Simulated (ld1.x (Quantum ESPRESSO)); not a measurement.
**Transferability test, TM potential for Am**

Am, norm-conserving Troullier–Martins (Kleinman–Bylander form), made with ld1.x (Quantum ESPRESSO) 7.5 (revPBE, fully relativistic). Core [Xe] 4f14 5d10, reference 5f7 6s2 6p6 6d0.5 7s1.5 7p0. Waves: 6s (bound): rc 1.90 bohr; 6d (bound): rc 2.40 bohr; 5f (bound): rc 1.50 bohr; 6p (bound): rc 2.00 bohr. Local part: the p channel. Core correction: none.

Open shells are filled in proportion to 2j + 1 (rel_dist='average').

Occupied shells without a wave of their own: 7s. They enter only through the test configuration that unscreens the potential.

Energies are relative to the spin-unpolarised reference configuration 5f7 6s2 6p6 6d0.5 7s1.5 7p0; without spin polarisation the order of configurations can differ from experiment. The p channel is local and has no spin–orbit splitting in the pseudo-atom. The frozen-core shift is the all-electron ΔE with the core orbitals held at their reference shape minus the fully relaxed ΔE.

```tsv
valence configuration	charge	ΔE all-electron (eV)	error AE − PS (meV)	frozen-core shift (meV)
5f7 6s2 6p6 6d0 7s2 7p0	0	-1.340	+159	+0.1
5f7 6s2 6p6 6d0 7s1 7p0	+1	4.975	-223	+0.6
5f7 6s2 6p6 6d0 7s0 7p0	+2	16.726	-866	+1.1
5f7 6s2 6p6 6d1 7s1 7p0	0	1.346	-156	+0.2
5f6 6s2 6p6 6d0 7s2 7p0	+1	6.356	+344	+21
5f7 6s1 6p6 6d0 7s2 7p0	+1	54.421	+316	+3.0
5f7 6s2 6p6 6d1 7s0 7p0	+1	7.308	-613	+0.1
```

Levels in the configuration 5f7 6s1 6p6 6d0 7s2 7p0:

| level | all-electron (eV) | pseudo (eV) |
| --- | --- | --- |
| 5f j=5/2 | -13.877 | -13.672 |
| 5f j=7/2 | -12.646 | -12.443 |
| 6s j=1/2 | -61.330 | -61.115 |
| 6p j=1/2 | -41.401 | -33.199 |
| 6p j=3/2 | -30.278 | -33.199 |
| 7s j=1/2 | -10.322 | -10.838 |

These tests converged, but a pseudo level misses the all-electron one widely, so the file describes the atom poorly there or has found another state: 5f7 6s2 6p6 6d0 7s2 7p0: 6p by 7.8 eV; 5f7 6s2 6p6 6d0 7s1 7p0: 6p by 7.5 eV; 5f7 6s2 6p6 6d0 7s0 7p0: 6p by 7.3 eV; 5f7 6s2 6p6 6d1 7s1 7p0: 6p by 7.6 eV; 5f6 6s2 6p6 6d0 7s2 7p0: 6p by 8.3 eV; 5f7 6s1 6p6 6d0 7s2 7p0: 6p by 8.2 eV; 5f7 6s2 6p6 6d1 7s0 7p0: 6p by 7.3 eV.

An occupied level of the Bessel-basis test differs from the generator's by 0.45 Ry, so cutoffs and ghosts were not judged. The potential misses its own reference levels by up to 7.7 eV, so it is not fit for use.

Timing: the run behind this needed 5.7 s of wall time on one thread (processor not recorded).
